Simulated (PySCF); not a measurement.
Intended: C2F3, charge +1, singlet, at a GFN2-xTB geometry (a state made from the parent by changing its charge), MP2/3-21G (PySCF).

Input for PySCF:
```python
from pyscf import gto, scf, mp

mol = gto.M(
    atom='''
F     1.15534573   -0.27859123    1.65921878
C     0.64791534   -0.21945991    0.54912857
C    -0.30479253    0.09007091   -0.33774232
F    -0.22913886    1.14836299   -1.06021752
F    -1.15495540   -0.78351243   -0.73992543
''',
    basis='3-21g',
    charge=1,
    verbose=4,
)

mf = scf.RHF(mol)
mf.kernel()

pt = mp.MP2(mf, frozen=10)
pt.kernel()
print('E(MP2) = %.10f' % pt.e_tot)
```

What the program printed (banner, timings and long lists left out):

```
PySCF version 2.14.0

[INPUT] verbose = 4
[INPUT] num. atoms = 5
[INPUT] num. electrons = 38
[INPUT] charge = 1
[INPUT] spin (= nelec alpha-beta = 2S) = 0
[INPUT] symmetry False subgroup None
[INPUT] Mole.unit = angstrom
[INPUT] Symbol           X                Y                Z      unit          X                Y                Z       unit  Magmom
[INPUT]  1 F      1.155345730000  -0.278591230000   1.659218780000 AA    2.183287008886  -0.526461125406   3.135469074935 Bohr   0.0
[INPUT]  2 C      0.647915340000  -0.219459910000   0.549128570000 AA    1.224382544504  -0.414719125222   1.037702604474 Bohr   0.0
[INPUT]  3 C     -0.304792530000   0.090070910000  -0.337742320000 AA   -0.575974406513   0.170209351690  -0.638240485475 Bohr   0.0
[INPUT]  4 F     -0.229138860000   1.148362990000  -1.060217520000 AA   -0.433009689895   2.170091542687  -2.003520745266 Bohr   0.0
[INPUT]  5 F     -1.154955400000  -0.783512430000  -0.739925430000 AA   -2.182549392087  -1.480623907892  -1.398256415301 Bohr   0.0

nuclear repulsion = 163.798002543637
number of shells = 25
number of NR pGTOs = 75
number of NR cGTOs = 45
basis = 3-21g
ecp = {}

******** <class 'pyscf.scf.hf.RHF'> ********
method = RHF
initial guess = minao
damping factor = 0
level_shift factor = 0
DIIS = <class 'pyscf.scf.diis.CDIIS'>
diis_start_cycle = 1
diis_space = 8
diis_damp = 0
SCF conv_tol = 1e-09
SCF conv_tol_grad = None
SCF max_cycles = 50
direct_scf = True
direct_scf_tol = 1e-13
Set gradient conv threshold to 3.16228e-05
Initial guess from minao.
init E= -372.947422241603
  HOMO = -0.171587364149731  LUMO = -0.0572159667136747  gap/eV = 3.11220
cycle= 1 E= -371.277757010289  delta_E= 1.67  |g|= 0.892  |ddm|=  2.5
  HOMO = -0.814125653575937  LUMO = -0.428637106031153  gap/eV = 10.48968
cycle= 2 E= -371.442342635755  delta_E= -0.165  |g|= 0.525  |ddm|= 1.27
  HOMO = -0.741573530548953  LUMO = -0.312975058841654  gap/eV = 11.66276
cycle= 3 E= -371.489430224917  delta_E= -0.0471  |g|=  0.1  |ddm|= 0.514
  HOMO = -0.725647722411972  LUMO = -0.287814400700473  gap/eV = 11.91405
cycle= 4 E= -371.491691989227  delta_E= -0.00226  |g|= 0.0268  |ddm|= 0.0772
  HOMO = -0.727491380764216  LUMO = -0.286113731723558  gap/eV = 12.01050
cycle= 5 E= -371.492147133405  delta_E= -0.000455  |g|= 0.0113  |ddm|= 0.0629
  HOMO = -0.727814193750532  LUMO = -0.285751319930568  gap/eV = 12.02914
cycle= 6 E= -371.492201509564  delta_E= -5.44e-05  |g|= 0.0039  |ddm|= 0.0209
  HOMO = -0.727395967475489  LUMO = -0.285216202401144  gap/eV = 12.03232
cycle= 7 E= -371.492211403789  delta_E= -9.89e-06  |g|= 0.000735  |ddm|= 0.0127
  HOMO = -0.727393264180417  LUMO = -0.28517484368015  gap/eV = 12.03338
cycle= 8 E= -371.492211803857  delta_E= -4e-07  |g|= 0.000186  |ddm|= 0.00208
  HOMO = -0.727383206992559  LUMO = -0.285166115751441  gap/eV = 12.03334
cycle= 9 E= -371.492211832029  delta_E= -2.82e-08  |g|= 4.79e-05  |ddm|= 0.000566
  HOMO = -0.727387384513724  LUMO = -0.285175824350829  gap/eV = 12.03319
cycle= 10 E= -371.492211833059  delta_E= -1.03e-09  |g|= 1.8e-05  |ddm|= 8.82e-05
  HOMO = -0.727387401598134  LUMO = -0.285173425940822  gap/eV = 12.03326
cycle= 11 E= -371.492211833225  delta_E= -1.66e-10  |g|= 4.17e-06  |ddm|= 4.98e-05
  HOMO = -0.727386901399039  LUMO = -0.285172969055657  gap/eV = 12.03325
Extra cycle  E= -371.492211833232  delta_E= -7.28e-12  |g|= 2.05e-06  |ddm|= 1.04e-05
converged SCF energy = -371.492211833232

******** <class 'pyscf.mp.mp2.RMP2'> ********
nocc = 9, nmo = 35
frozen orbitals 10
E(RMP2) = -371.778437307134  E_corr = -0.286225473901729
E(SCS-RMP2) = -371.770658597565  E_corr = -0.278446764333008
E_corr(same-spin) = -0.0750274665566156
E_corr(oppo-spin) = -0.211198007345113
E(MP2) = -371.7784373071
```

Task: Diagnose this run.

Result: frozen was given the number of core electrons (10), but it counts orbitals, so valence orbitals were frozen too and only 9 of the 19 occupied orbitals were correlated. The run ends without an error, but with the wrong result: -371.77844 Eh against -372.03089 Eh for the correct input (158.4 kcal/mol). Signs: MP2 correlation energy -0.2862 Eh in place of -0.5387 Eh. Mend: give the number of core orbitals, or none as in the mended run.
```diff
-pt = mp.MP2(mf, frozen=10)
+pt = mp.MP2(mf)
 pt.kernel()
```
